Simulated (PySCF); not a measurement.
C₄H₁₂F₂In₂, singlet, geometry from GFN2-xTB (such geometries of metal compounds can be far from the true shape) (all electrons, no relativity).

The PySCF input:
```python
from pyscf import gto, scf, dft

mol = gto.M(
    atom='''
In    1.79035788    0.02237024    0.00445759
In   -1.79104064   -0.02226918   -0.00484948
F    -0.02193029    1.43187492   -0.00111570
C     2.17217917    0.03597530    2.19858615
H     1.95626917   -0.96025016    2.57440356
H     1.48250899    0.76045410    2.62248866
H     3.20046094    0.31195109    2.41309756
C     2.17228352    0.01943389   -2.18983327
H     1.94302895   -0.97601828   -2.55982747
H     3.20421780    0.28028559   -2.40597769
H     1.49241008    0.75052734   -2.61828776
F     0.02157784   -1.43220082    0.00920110
C    -2.18397956   -0.02045152    2.18739551
H    -3.20134597   -0.33560686    2.40053689
H    -2.01096435    0.98841742    2.55161055
H    -1.46755351   -0.71068089    2.62405194
C    -2.15680620   -0.03527045   -2.20189864
H    -1.45667753   -0.75230007   -2.62148869
H    -1.94713002    0.96368677   -2.57416410
H    -3.18065827   -0.32060784   -2.42550740
''',
    basis='sto-3g',
    verbose=3,
)

mf = dft.RKS(mol)
mf.xc = 'b3lyp'
mf.kernel()
```

Task: Predict the total energy from B3LYP/STO-3G (PySCF).

Result: -11724.3890 Eh

Task: Estimate the Mulliken (on the basis functions themselves) charges in atom order that B3LYP/STO-3G returns for this input.

Result: In1 0.60, In2 0.60, F3 -0.21, C4 -0.37, H5 0.06, H6 0.06, H7 0.06, C8 -0.37, H9 0.06, H10 0.06, H11 0.06, F12 -0.21, C13 -0.37, H14 0.06, H15 0.06, H16 0.06, C17 -0.37, H18 0.06, H19 0.06, H20 0.06

Task: Give the HOMO-LUMO gap at the level B3LYP/STO-3G.

Result: 7.18 eV

Task: Give the HOMO energy at the level B3LYP/STO-3G.

Result: -4.00 eV

Task: What is the computed nuclear repulsion energy (B3LYP/STO-3G)?

Result: 1559.5455 Eh

Task: Predict the number of basis functions from B3LYP/STO-3G.

Result: 96
